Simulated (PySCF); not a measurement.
Al(H)(Me)2(OH2) (C2H9AlO), SMILES O.[CH3][AlH][CH3] (of its parts, which are bonded in the computed structure), neutral, multiplicity 1.

The structure is a stationary point at ωB97X-D3(BJ)/def2-SVP. The structure was generated by enumeration; whether it is a known compound was not checked.

These are TDDFT-CAM-B3LYP/def2-SVPD in PySCF 2.14.0 values and carry that method's errors.

Vertical excitations. 

Computed UV-visible absorptions:
| state | energy (eV) | λ (nm) | f | main pairs |
|---|---|---|---|---|
| S1 | 5.81 | 213 | 0.006 | HOMO→LUMO 65 %, HOMO−1→LUMO 30 % |
| S2 | 5.86 | 211 | 0.011 | HOMO−1→LUMO 64 %, HOMO→LUMO 29 % |
| S3 | 6.78 | 183 | 0.080 | HOMO→LUMO+1 82 % |
| S4 | 7.02 | 177 | 0.056 | HOMO−1→LUMO+1 74 % |
| S5 | 7.37 | 168 | 0.055 | HOMO→LUMO+2 62 %, HOMO→LUMO+3 15 % |
| S6 | 7.60 | 163 | 0.058 | HOMO−1→LUMO+2 72 % |
| S7 | 7.82 | 159 | 0.088 | HOMO−1→LUMO+3 76 % |
| S8 | 7.89 | 157 | 0.047 | HOMO→LUMO+3 70 %, HOMO→LUMO+2 21 % |
| S9 | 8.07 | 154 | 0.014 | HOMO→LUMO+4 54 %, HOMO→LUMO+5 13 % |
| S10 | 8.19 | 151 | 0.090 | HOMO−2→LUMO 67 %, HOMO−1→LUMO+4 11 % |
| T1 | 5.65 | 219 | 0 | HOMO−1→LUMO 74 %, HOMO→LUMO 13 % |
| T2 | 5.73 | 216 | 0 | HOMO→LUMO 77 %, HOMO−1→LUMO 15 % |
| T3 | 6.53 | 190 | 0 | HOMO→LUMO+1 74 % |
| T4 | 6.61 | 187 | 0 | HOMO−1→LUMO+1 64 % |
Triplets are in the Tamm–Dancoff approximation, which puts them higher than full response would, so one can lie above its singlet here.
